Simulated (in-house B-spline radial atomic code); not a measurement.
**Neutral moscovium: [Rn] 5f14 6d10 7s2 7p3**

Method: Dirac-Kohn-Sham CAM-B3LYP, spherical fractional occupations, Fermi nucleus of rms radius 6.10357 fm. Calculated with a B-spline radial code for spherical atoms.

Screening seen three ways: the hydrogenic charge with the same mean radius, Z_r = [3n² - l(l+1)]/(2<r>), the one with the same energy, Z_e = n√(-2ε), and Slater's rules. Values are occupation-weighted means over j. An effective charge above Z reflects the relativistic contraction of the inner shells.

| shell | electrons | ε (eV) | <r> (bohr) | Z_r | Z_e | Slater |
| --- | --- | --- | --- | --- | --- | --- |
| 1s | 2 | -206120 | 0.009319 | 160.95 | 123.08 | 114.70 |
| 2s | 2 | -42495 | 0.03817 | 157.20 | 111.77 | 110.85 |
| 2p | 6 | -33098 | 0.03859 | 129.56 | 98.64 | 110.85 |
| 3s | 2 | -11485 | 0.1017 | 132.77 | 87.16 | 103.75 |
| 3p | 6 | -8936.7 | 0.1102 | 113.47 | 76.89 | 103.75 |
| 3d | 10 | -6804 | 0.1048 | 100.20 | 67.09 | 93.85 |
| 4s | 2 | -3341.3 | 0.2183 | 109.93 | 62.68 | 87.25 |
| 4p | 6 | -2500.7 | 0.2433 | 94.55 | 54.23 | 87.25 |
| 4d | 10 | -1728.2 | 0.2563 | 81.93 | 45.08 | 75.85 |
| 4f | 14 | -1133.4 | 0.2431 | 74.05 | 36.51 | 64.45 |
| 5s | 2 | -899.8 | 0.4305 | 87.11 | 40.66 | 57.35 |
| 5p | 6 | -612.87 | 0.4935 | 73.96 | 33.56 | 57.35 |
| 5d | 10 | -336.44 | 0.5641 | 61.16 | 24.86 | 43.85 |
| 6s | 2 | -181.5 | 0.8668 | 62.30 | 21.91 | 25.35 |
| 5f | 14 | -115.86 | 0.659 | 47.80 | 14.59 | 32.45 |
| 6p | 6 | -99.261 | 1.065 | 49.76 | 16.21 | 25.35 |
| 6d | 10 | -25.013 | 1.477 | 34.52 | 8.14 | 11.85 |
| 7s | 2 | -21.43 | 2.077 | 35.38 | 8.79 | 6.30 |
| 7p | 3 | -5.315 | 3.323 | 21.82 | 4.38 | 6.30 |

The least bound orbital is 7p3/2 at -3.457 eV, and it is also the most diffuse (<r> = 3.727 bohr).

Spin-orbit splittings of the orbital energies (j = l + 1/2 above j = l - 1/2 when positive): 2p 12650 eV, 3p 3077 eV, 3d 506.1 eV, 4p 885.9 eV, 4d 138.7 eV, 4f 41.08 eV, 5p 258.4 eV, 5d 35.99 eV, 5f 7.997 eV, 6p 58.07 eV, 6d 4.999 eV, 7p 5.573 eV.

Caution: exact exchange at fractional occupations of open shells leaves self-interaction of up to several eV.

Time and hardware: the calculation behind this took 31 s on one thread (processor not recorded).
